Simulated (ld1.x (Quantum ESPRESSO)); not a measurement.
# Plane-wave convergence, TM potential for chromium (Cr)

Cr, norm-conserving Troullier–Martins (Kleinman–Bylander form), made with ld1.x (Quantum ESPRESSO) 7.5 (PBE, scalar-relativistic). Core [Ar], reference 3d5 4s1 4p0. Waves: 4s (bound): rc 2.80 bohr; 4p (bound, empty): rc 2.60 bohr; 3d (bound): rc 1.75 bohr. Local part: all-electron potential smoothed inside 1.40 bohr (lloc = -1). Core correction: Bessel-smoothed model core, default radius (core density twice the valence density).

The pseudo-atom Hamiltonian at the reference potential is diagonalised in spherical Bessel functions j_l(qr) that vanish at 20 bohr, with q² up to the cutoff. All-electron valence levels (Ry): 4s -0.2945, 4p -0.0727, 3d -0.2141.

Task: How do the lowest levels (Ry) of each channel move with the cutoff, and are there ghosts?

Result:

```csv
cutoff (Ry),s #1,s #2,s #3,p #1,d #1,f #1,f #2,Σ f·Δε (mRy)
8,-0.6068,-0.2871,0.0048,-0.0725,0.0491,0.1056,0.2273,1323.4
12,-2.0457,-0.2935,0.0048,-0.0725,0.0486,0.1056,0.2273,1314.5
18,-3.0629,-0.2944,0.0048,-0.0726,0.0476,0.1056,0.2273,1308.7
21,-3.2576,-0.2944,0.0048,-0.0726,0.0469,0.1056,0.2273,1305.2
30,-3.4807,-0.2945,0.0047,-0.0726,0.0411,0.1056,0.2273,1275.8
40,-3.5544,-0.2945,0.0047,-0.0726,-0.0592,0.1056,0.2273,774.3
50,-3.5685,-0.2945,0.0047,-0.0726,-0.1679,0.1056,0.2273,230.7
60,-3.5708,-0.2945,0.0047,-0.0726,-0.2026,0.1056,0.2273,57.4
70,-3.5712,-0.2945,0.0047,-0.0726,-0.2122,0.1056,0.2273,9.7
90,-3.5714,-0.2945,0.0047,-0.0726,-0.2139,0.1056,0.2273,0.8
110,-3.5714,-0.2945,0.0047,-0.0726,-0.2140,0.1056,0.2273,0.7
400,-3.5714,-0.2945,0.0047,-0.0726,-0.2141,0.1056,0.2273,0.0
```

Result: ghost state, extra bound levels that the all-electron valence spectrum of the same l lacks: s at -48.6 eV (a true bound ghost makes a file unfit for plane-wave use); 10 mRy is reached at 70 Ry and 1 mRy at 90 Ry.

Its largest configuration-test error is -2306 meV.

Cost: the calculation behind this took 6.2 s of wall time on one thread (processor not recorded).
